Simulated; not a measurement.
Consider the formal exchange of groups at a B–C bond: `C[SiH2]C(F)BF` + `NC[SiH3]` → `NC[SiH2]BF` + `C[SiH2]CF`.

Isolated molecules relaxed with PBE0-D4/def2-TZVP; ΔE leaves out vibrations. CBS: MP2 limit from def2 TZ/QZ plus the TZ coupled-cluster correction, frozen cores. DFT in def2-TZVPP. B3LYP here is the variant with VWN-RPA as its local correlation; programs differ in this. One conformer a species, not always the lowest.

`C[SiH2]C(F)BF`:

Cartesian coordinates in Å:
```
C -1.055 -1.036 -1.130
Si 0.499 -0.020 -0.939
C 0.372 1.103 0.612
F 1.417 2.031 0.561
B 0.396 0.272 1.923
F -0.630 -0.534 2.173
H -1.219 -1.672 -0.258
H -1.931 -0.394 -1.253
H -0.980 -1.677 -2.011
H 0.710 0.888 -2.096
H 1.693 -0.895 -0.794
H -0.578 1.647 0.510
H 1.306 0.287 2.700
```

`NC[SiH3]`:

Cartesian coordinates in Å:
```
N 0.927 -0.560 1.058
C -0.199 -0.670 0.137
Si -0.544 1.000 -0.664
H 1.773 -0.303 0.566
H 1.108 -1.441 1.523
H -1.094 -0.944 0.705
H -0.085 -1.435 -0.647
H 0.698 1.501 -1.318
H -0.983 1.995 0.347
H -1.600 0.857 -1.705
```

`NC[SiH2]BF`:

```xyz
12

N     1.011    1.875    0.417
C    -0.114    0.948    0.402
Si    0.418   -0.755   -0.208
B    -1.124   -2.073   -0.375
F    -2.364   -1.698   -0.097
H     1.401    1.986   -0.510
H     0.724    2.794    0.731
H    -0.479    0.820    1.427
H    -0.982    1.281   -0.190
H     1.042   -0.618   -1.561
H     1.457   -1.342    0.686
H    -0.991   -3.218   -0.724
```

`C[SiH2]CF`:

Cartesian coordinates in Å:
```
C 0.475 0.195 1.496
Si -0.745 0.135 0.085
C 0.144 -0.245 -1.546
F 0.848 -1.443 -1.441
H -0.034 0.367 2.447
H 1.203 0.996 1.350
H 1.017 -0.750 1.566
H -1.777 -0.910 0.323
H -1.431 1.446 -0.098
H 0.860 0.544 -1.803
H -0.561 -0.337 -2.380
```

```csv
level,ΔE (kJ/mol),difference from CCSD(T)/CBS
PBE-D4,38.1,-3.9
r2SCAN-D4,44.9,2.9
PBE0-D4,40.3,-1.7
B3LYP-D4,43.6,1.6
ωB97X-V,42.4,0.4
ωB97M-V,47.8,5.8
B2PLYP,43.0,1.0
PBE,36.0,-6.0
r2SCAN,44.4,2.4
PBE0,38.6,-3.4
B3LYP,40.3,-1.7
HF/def2-TZVPP,43.3,1.3
MP2/def2-TZVPP,47.2,5.2
SCS-MP2/def2-TZVPP,44.7,2.7
CCSD/def2-TZVPP,42.2,0.2
CCSD(T)/def2-TZVPP,42.5,0.5
HF/def2-QZVPP,43.2,1.2
MP2/def2-QZVPP,46.9,4.9
SCS-MP2/def2-QZVPP,44.3,2.3
HF/CBS(def2),43.1,1.1
MP2/CBS(def2),46.7,4.7
CCSD/CBS(def2),41.7,-0.3
CCSD(T)/CBS,42.0,0
```

Largest T1 diagnostic among the species: 0.012.

The D4 term adds +3.3 kJ/mol with B3LYP and +1.7 kJ/mol with PBE0; it sums over pairs of atoms, weighted by their polarisabilities, and B3LYP, whose exchange is more repulsive, gets the larger term.

CCSD(T)/CBS has its own doubt, a few kJ/mol and more with outer-core shells, so smaller differences from it don't rank the levels.

Wall times of runs on species here (10 to 13 atoms): PBE-D4/def2-TZVPP single point (4 runs), 2 to 4.8 s each on 2 to 4 threads, plus one NVIDIA H100 GPU for one of the runs; B3LYP-D4/def2-TZVPP single point (4 runs), 3.2 to 11 s each on 2 to 4 threads, plus one NVIDIA H100 GPU for one of the runs; wB97X-V/def2-TZVPP single point (4 runs), 6 to 12 s each on 2 to 4 threads, plus one NVIDIA H100 GPU for one of the runs; B97M-V/def2-TZVPP single point (2 runs), 7.5 to 13 s each on 2 threads; PBE0-D4/def2-TZVP relaxation (4 runs), 18 to 41 s each on 2 to 4 threads, plus one NVIDIA H100 GPU for one of the runs; PBE0-D4/def2-TZVP vibrational analysis (2 runs), 81 s to 3.1 min each on 2 threads. They ran on various AMD EPYC and Arm Neoverse processors. The hosts and some GPUs were shared with other jobs. The program was a development build.
